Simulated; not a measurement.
Results of a calculation; reference values are marked as such.
He, configuration 2p2 (not the ground configuration). Level of theory: non-relativistic Kohn-Sham, PBEsol, spin-polarised, spherical densities, point nucleus; open shells are filled with parallel spins first (a radial shooting solver on a logarithmic mesh with Libxc functionals).

Normalised radial functions P(r) = r R(r), r in bohr:

r,1s up,2p up
0.0602,0.2889,0.0030
0.07295,0.3413,0.0044
0.08839,0.4010,0.0063
0.1071,0.4681,0.0091
0.1298,0.5422,0.0131
0.1572,0.6220,0.0187
0.1905,0.7054,0.0265
0.2308,0.7890,0.0374
0.2819,0.8713,0.0531
0.3416,0.9396,0.0737
0.4139,0.9903,0.1011
0.5016,1.0154,0.1369
0.6077,1.0053,0.1822
0.7364,0.9526,0.2370
0.8922,0.8559,0.3004
1.081,0.7218,0.3696
1.32,0.5576,0.4423
1.6,0.3963,0.5038
1.939,0.2522,0.5467
2.349,0.1406,0.5604
2.846,0.0668,0.5374
3.449,0.0262,0.4761
4.179,0.0082,0.3839
5.063,0.0019,0.2779
6.184,0.0003,0.1754
7.493,0.0000,0.0993
9.079,0.0000,0.0483
11,0.0000,0.0194

1s up (empty): eigenvalue -39.552 eV, 0 radial nodes, <r> = 0.784 bohr, 90 % of the charge inside 1.39 bohr. 2p up: eigenvalue -3.328 eV, 0 radial nodes, <r> = 3.03 bohr, 90 % of the charge inside 4.96 bohr.

Time and hardware: the calculation behind this took 0.06 s of wall time on one thread (processor not recorded).
